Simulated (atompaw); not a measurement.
# Logarithmic derivatives: Am, PAW (atompaw)

* Element: americium (Am)
* Generator: atompaw 4.2.0.5
* Type: PAW
* Functional: PBE
* Relativity: scalar-relativistic
* Frozen core: [Xe] 4f14 5d10 5f7
* Valence charge: 10
* Reference configuration: 6s2 6p6 6d0 7s0.5 7p0 (charge +1.5)
* Partial waves: 6s (bound): rc 2.65 bohr; 7s (bound): rc 3.00 bohr; 6p (bound): rc 2.30 bohr; 7p (bound, empty): rc 2.55 bohr; 6d (bound, empty): rc 3.00 bohr; 6d channel at 4.55 Ry: rc 3.00 bohr; 6f channel at 0.2 Ry: rc 3.00 bohr
* Local potential: bessel scheme, radius 2.75 bohr
* Core correction: smooth core density matched at 2.70 bohr
* Augmentation charge: sinc compensation charge, radius 2.70 bohr; PAW radius 3.00 bohr; waves and projectors: custom rrkj gramschmidtortho

The phase is arctan(r·u′/u) with u = r·R(r), unwrapped; energies in Ry, scanned from -6 to 5 Ry. A pole is an energy at which the radial function vanishes at the test radius. The pseudo phase is shifted by a multiple of π to meet the all-electron one at the reference energy, and phase errors are pseudo minus all-electron; the curves can meet again beyond the range given. Levels narrower than the energy grid can be missing from the lists of poles.

```
channel  radius (bohr)  reference energy (Ry)  poles, all-electron  poles, pseudo  unbroken range about the reference energy with phases within 0.05 rad  phase error 1 Ry above the reference energy (rad)
      s           3.01                  -0.87          -4.42, 1.59    -4.42, 1.47                                                              below 2.8                                             -0.005
      p           3.01                  -0.55          -2.21, 3.42    -2.21, 3.34                                                        the whole range                                             -0.002
      d           3.01                  -0.72                 0.21           0.24                                                              below 2.2                                             +0.006
      f           3.01                   0.20          -0.82, 3.22           2.03                                                            -0.4 to 0.5                                             -0.594
```

Phases in the f channel:

```json
{"E (Ry)": "-6.00", "all-electron": "1.433", "pseudo": "-1.699"}
{"E (Ry)": "-5.76", "all-electron": "1.431", "pseudo": "-1.701"}
{"E (Ry)": "-5.52", "all-electron": "1.427", "pseudo": "-1.704"}
{"E (Ry)": "-5.28", "all-electron": "1.424", "pseudo": "-1.706"}
{"E (Ry)": "-5.04", "all-electron": "1.421", "pseudo": "-1.709"}
{"E (Ry)": "-4.80", "all-electron": "1.417", "pseudo": "-1.712"}
{"E (Ry)": "-4.56", "all-electron": "1.413", "pseudo": "-1.715"}
{"E (Ry)": "-4.32", "all-electron": "1.408", "pseudo": "-1.718"}
{"E (Ry)": "-4.08", "all-electron": "1.403", "pseudo": "-1.722"}
{"E (Ry)": "-3.84", "all-electron": "1.398", "pseudo": "-1.726"}
{"E (Ry)": "-3.60", "all-electron": "1.392", "pseudo": "-1.730"}
{"E (Ry)": "-3.36", "all-electron": "1.385", "pseudo": "-1.734"}
{"E (Ry)": "-3.12", "all-electron": "1.378", "pseudo": "-1.739"}
{"E (Ry)": "-2.88", "all-electron": "1.369", "pseudo": "-1.745"}
{"E (Ry)": "-2.64", "all-electron": "1.359", "pseudo": "-1.751"}
{"E (Ry)": "-2.40", "all-electron": "1.348", "pseudo": "-1.758"}
{"E (Ry)": "-2.16", "all-electron": "1.333", "pseudo": "-1.765"}
{"E (Ry)": "-1.92", "all-electron": "1.315", "pseudo": "-1.774"}
{"E (Ry)": "-1.68", "all-electron": "1.290", "pseudo": "-1.784"}
{"E (Ry)": "-1.44", "all-electron": "1.249", "pseudo": "-1.796"}
{"E (Ry)": "-1.20", "all-electron": "1.155", "pseudo": "-1.809"}
{"E (Ry)": "-0.96", "all-electron": "-0.158", "pseudo": "-1.826"}
{"E (Ry)": "-0.72", "all-electron": "-1.706", "pseudo": "-1.848"}
{"E (Ry)": "-0.48", "all-electron": "-1.821", "pseudo": "-1.875"}
{"E (Ry)": "-0.24", "all-electron": "-1.891", "pseudo": "-1.914"}
{"E (Ry)": "0.00", "all-electron": "-1.964", "pseudo": "-1.970"}
{"E (Ry)": "0.24", "all-electron": "-2.061", "pseudo": "-2.062"}
{"E (Ry)": "0.48", "all-electron": "-2.213", "pseudo": "-2.239"}
{"E (Ry)": "0.72", "all-electron": "-2.485", "pseudo": "-2.672"}
{"E (Ry)": "0.96", "all-electron": "-2.996", "pseudo": "-3.615"}
{"E (Ry)": "1.20", "all-electron": "-3.656", "pseudo": "-4.250"}
{"E (Ry)": "1.44", "all-electron": "-4.094", "pseudo": "-4.496"}
{"E (Ry)": "1.68", "all-electron": "-4.323", "pseudo": "-4.615"}
{"E (Ry)": "1.92", "all-electron": "-4.453", "pseudo": "-4.687"}
{"E (Ry)": "2.16", "all-electron": "-4.535", "pseudo": "-4.737"}
{"E (Ry)": "2.40", "all-electron": "-4.593", "pseudo": "-4.776"}
{"E (Ry)": "2.64", "all-electron": "-4.636", "pseudo": "-4.809"}
{"E (Ry)": "2.88", "all-electron": "-4.671", "pseudo": "-4.839"}
{"E (Ry)": "3.12", "all-electron": "-4.701", "pseudo": "-4.870"}
{"E (Ry)": "3.36", "all-electron": "-4.727", "pseudo": "-4.902"}
{"E (Ry)": "3.60", "all-electron": "-4.752", "pseudo": "-4.938"}
{"E (Ry)": "3.84", "all-electron": "-4.776", "pseudo": "-4.981"}
{"E (Ry)": "4.08", "all-electron": "-4.800", "pseudo": "-5.035"}
{"E (Ry)": "4.32", "all-electron": "-4.827", "pseudo": "-5.107"}
{"E (Ry)": "4.56", "all-electron": "-4.857", "pseudo": "-5.213"}
{"E (Ry)": "4.80", "all-electron": "-4.895", "pseudo": "-5.381"}
```

The atompaw run behind this took 9 s (wall time) on one thread (processor not recorded).
